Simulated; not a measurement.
A set of 12 reactions (hydrogenolysis), with CCSD(T)/CBS values in kJ/mol:

```
                                                    reaction     ΔE
                       `C=C(C)C(N)=O` + H₂ → `NC=O` + `C=CC`  -23.8
  `O[Si@H](F)N[Si@H](O)Cl` + H₂ → `O[SiH2]N[SiH](O)Cl` + H–F  150.7
                  `C[O][SnH2][Br]` + H₂ → `C[O][SnH3]` + HBr  101.7
                       `CCO[SiH2]P` + H₂ → `CCO[SiH3]` + PH₃    3.2
`C[Si]1([SiH3])[BH][AlH]1` + H₂ → `C[SiH]1[BH][AlH]1` + SiH₄   33.2
            `C[SiH](F)[SiH2]S` + H₂ → `F[SiH2][SiH2]S` + CH₄  -18.0
         `N[SiH2]C1O[SiH2]1` + H₂ → `[SiH3]C1O[SiH2]1` + NH₃   32.0
         `[BH2][GaH][SiH2]C` + H₂ → `[BH2][GaH][SiH3]` + CH₄  -31.5
                         `B/C=C(/C)F` + H₂ → `C=C(C)F` + BH₃   21.6
       `[Cl][GeH]([Cl])[SeH]` + H₂ → `[Cl][GeH2][Cl]` + H₂Se   41.7
                       `B/C(Br)=C/O` + H₂ → `BC(=C)Br` + H₂O  -41.4
                         `CCB(C)[SiH3]` + H₂ → `CBCC` + SiH₄  -40.2
```

Computed with an electronic-structure code on PBE0-D4/def2-TZVP structures; ΔE is electronic, products minus reactants. CCSD(T)/CBS is the MP2 limit (def2-TZVPP, def2-QZVPP) plus CCSD(T) − MP2 in def2-TZVPP, frozen cores. This one scheme is used for every species. Double bonds are as drawn, so ΔE can hold a change between cis and trans. DFT in def2-TZVPP. B3LYP here is the variant with VWN-RPA as its local correlation; programs differ in this. Elements past krypton have def2 core potentials. For Br, Ga, Ge, Se, Sn outer-core shells are correlated without core-valence functions, which leaves a few kJ/mol of doubt a bond. Scalar relativity is left out up to krypton. One conformer a species, not always the lowest. Close contacts that the SMILES don't draw, and that count in the energies: H···Al 1.90 Å in `C[Si]1([SiH3])[BH][AlH]1`.

(1) Give the mean, mean absolute and largest difference (level minus CCSD(T)/CBS, kJ/mol) for: r2SCAN-D4, PBE0-D4, ωB97X-V, B2PLYP, r2SCAN, B3LYP, HF/def2-TZVPP, MP2/def2-TZVPP, SCS-MP2/def2-TZVPP, HF/def2-QZVPP, MP2/def2-QZVPP, SCS-MP2/def2-QZVPP, MP2/CBS(def2), CCSD/CBS(def2). (An estimate is asked.)

The largest T1 diagnostic in the set is 0.016, for `NC=O` (customary mark 0.02).

CCSD(T)/CBS is a level of theory with its own doubt, and the functionals carry their triple-zeta basis error, so these figures describe this set and don't rank the functionals.

## Answers

(1) The program gave:
```tsv
level	mean	mean absolute	largest
r2SCAN-D4	6.3	6.6	26.9
PBE0-D4	2.4	5.6	19.4
ωB97X-V	-1.9	4.4	13.4
B2PLYP	-5.0	7.2	-13.2
r2SCAN	4.7	5.4	26.0
B3LYP	-9.4	11.3	-19.9
HF/def2-TZVPP	-23.1	23.3	-41.6
MP2/def2-TZVPP	2.8	3.6	7.6
SCS-MP2/def2-TZVPP	-4.0	4.3	-11.7
HF/def2-QZVPP	-23.1	23.6	-41.9
MP2/def2-QZVPP	4.5	4.5	9.4
SCS-MP2/def2-QZVPP	-2.4	3.1	-9.2
MP2/CBS(def2)	5.8	5.8	11.6
CCSD/CBS(def2)	-5.1	5.1	-7.7
```

Wall times of runs on species here (2 to 16 atoms): PBE0-D4/def2-TZVPP single point (35 runs), 0.05 to 6.5 s each on 2 to 4 threads, plus one NVIDIA H100 GPU for 2 of the runs; CCSD(T)/def2-QZVPP single point (10 runs), 0.15 to 12 s each on 2 threads; PBE0-D4/def2-TZVP relaxation (35 runs), 0.15 s to 2.1 min each on 2 to 4 threads, plus one NVIDIA H100 GPU for 2 of the runs; PBE0-D4/def2-TZVP vibrational analysis (29 runs), 0.15 s to 10 min each on 2 to 4 threads. They ran on various AMD EPYC, Arm Neoverse and Intel Xeon processors (where recorded). Some hosts and some GPUs were shared, so the times are rough. The program was a development build.
